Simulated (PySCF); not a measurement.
Someone meant to run MP2/STO-3G run with PySCF on H$_{3}$B$_{3}$O$_{3}$, triplet, at a GFN2-xTB geometry (a higher spin typed on purpose: for a closed-shell molecule this is an excited state).

Input for PySCF:
```python
from pyscf import gto, scf, mp

mol = gto.M(
    atom='''
B 
O  1 1.516125
B  2 1.315022 1 116.350903
O  3 1.348715 2 127.805106 1 -5.150020
B  4 1.431220 3 117.619025 2 -6.931252
O  5 1.307253 4 114.038898 3 10.518626
H  1 1.209075 6 113.369147 5 -124.746707
H  3 1.189708 2 115.653952 1 173.522720
H  5 1.166893 6 126.943910 1 -179.603615
''',
    basis='sto-3g',
    charge=0,
    spin=2,
    verbose=3,
)

mf = scf.UHF(mol)
mf.max_cycles = 200
mf.conv_tol = 1e-2
mf.kernel()

pt = mp.MP2(mf)
pt.kernel()
print('E(MP2) = %.10f' % pt.e_tot)
```

It wrote (shortened):

```
<class 'pyscf.scf.uhf.UHF'> does not have attributes  max_cycles

converged SCF energy = -296.48976169643  <S^2> = 2.0206823  2S+1 = 3.0137566
E(UMP2) = -296.755103017474  E_corr = -0.265341321043906
E(SCS-UMP2) = -296.750088288001  E_corr = -0.260326591570457
E(MP2) = -296.7551030175
```

Diagnose this run.

mf.max_cycles is no attribute (max_cycle is), and conv_tol is loose. The run ends without an error, but with the wrong result: -296.75510 Eh against -296.74918 Eh for the correct input (-3.72 kcal/mol). Signs: <S^2> 2.02 in place of 2.03; MP2 correlation energy -0.2653 Eh in place of -0.2542 Eh. Mend: drop both lines.
```diff
 mf = scf.UHF(mol)
-mf.max_cycles = 200
-mf.conv_tol = 1e-2
 mf.kernel()
```
